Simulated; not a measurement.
An input meant for ZnMe(OMe) (C₂H₆OZn) (charge 0, singlet).

```yaml
crystal:
  periodic: [false, false, false]
  atoms:
    - {symbol: Zn, position_ang: [0.278664, -0.008152, 0.557807]}
    - {symbol: C, position_ang: [0.021895, -0.791482, 2.298701]}
    - {symbol: H, position_ang: [-1.057000, -0.877793, 2.539452]}
    - {symbol: H, position_ang: [0.498800, -0.165383, 3.080067]}
    - {symbol: H, position_ang: [0.468730, -1.805065, 2.348112]}
    - {symbol: O, position_ang: [0.671694, 0.802079, -0.989784]}
    - {symbol: C, position_ang: [-0.062686, 0.719714, -2.176861]}
    - {symbol: H, position_ang: [-1.112994, 1.103563, -2.093589]}
    - {symbol: H, position_ang: [-0.136330, -0.316316, -2.598676]}
    - {symbol: H, position_ang: [0.429236, 1.338835, -2.965230]}
basis:
  gaussian: {orbitals: def2-SVPD}
total_charge: -1
magnetization: {spin_polarized: true, initial_magnetization: 2}
hamiltonian: {xc: {name: PBE0}}
scf: {lower_state_search: light}
output: {forces: true}
```

```sh
$ dft run in.yaml --threads 4 --pin off --events-out ev --progress --plain --max-ram 3916MiB
```

It prints (some lines left out):

```
Error: a molecule whose nuclei and cores have a total charge of 56 cannot have a net charge of -1 together with 2 unpaired electrons
```

Something in this input is off. What?

The number of unpaired electrons doesn't fit the electron count. The program refused the input.

Time and hardware: the calculation behind this (10 atoms in its input) lasted 0.05 s of wall time on 4 threads of Intel Xeon at 2.7 GHz. The host was shared, and the program was a development build.
